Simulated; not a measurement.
Reactions of `[NH2][Ga]([F])[Cl]`.

Gas-phase electronic energies from the program, PBE0-D4/def2-TZVP geometries. CCSD(T)/CBS adds triple-zeta CCSD(T) − MP2 to the extrapolated MP2 energy (def2 sets, frozen cores). This one scheme is used for every species. Functionals use def2-TZVPP. For Br, Ga outer-core shells are correlated without core-valence functions, which leaves a few kJ/mol of doubt a bond. Scalar relativity is left out up to krypton. One conformer a species, not always the lowest.

```tsv
reaction	CCSD(T)/CBS(def2) (eV)
`[NH2][Ga]([F])[Cl]` + `[SiH3][CH2][AlH][Br]` → `[F][Ga]([Cl])[Br]` + `[NH2][AlH][CH2][SiH3]`	0.03
`[NH2][Ga]([F])[Cl]` + HCl → `[NH2][Ga]([Cl])[Cl]` + H–F	-0.40
`[NH2][Ga]([F])[Cl]` + H₂ → `[F][GaH][Cl]` + NH₃	0.20
`[NH2][Ga]([F])[Cl]` + H₂O → `[OH][Ga]([F])[Cl]` + NH₃	-0.05
`[NH2][Ga]([F])[Cl]` + silanol → `[NH2][Ga]([F])[O][SiH3]` + HCl	?
`[NH2][Ga]([F])[Cl]` + `FC1BN1` → `[NH2][Ga]([F])[C]1(F)BN1` + HCl	?
`[NH2][Ga]([F])[Cl]` + NH₃ → `[NH2][Ga]([NH2])[Cl]` + H–F	0.40
`[NH2][Ga]([F])[Cl]` + silanol → `[NH2][Ga]([Cl])[O][SiH3]` + H–F	0.03
`[NH2][Ga]([F])[Cl]` + `O=C/C=C\O` → `[F][Ga-]1([Cl])[O]C=CC=[O+]1` + NH₃	-1.28
`[NH2][Ga]([F])[Cl]` + ethanol → `CC[O][Ga]([F])[Cl]` + NH₃	?
```

Fill in the missing values. (Estimate.)

The program gave: `[NH2][Ga]([F])[Cl]` + silanol → `[NH2][Ga]([F])[O][SiH3]` + HCl: +0.43 eV; `[NH2][Ga]([F])[Cl]` + `FC1BN1` → `[NH2][Ga]([F])[C]1(F)BN1` + HCl: +1.24 eV; `[NH2][Ga]([F])[Cl]` + ethanol → `CC[O][Ga]([F])[Cl]` + NH₃: -0.09 eV.

Largest T1 diagnostic: 0.018, for `O=C/C=C\O`.

Wall times of runs on species here (2 to 12 atoms): PBE0-D4/def2-TZVPP single point (22 runs), 0.05 to 10 s each on 2 to 4 threads, plus one NVIDIA H100 GPU for 3 of the runs; PBE0-D4/def2-TZVP vibrational analysis (21 runs), 0.15 s to 4.3 min each on 2 to 4 threads, plus one NVIDIA H100 GPU for 4 of the runs. They ran on various AMD EPYC and Arm Neoverse processors (where recorded). Some hosts and some GPUs were shared with other jobs. The program was a development build.
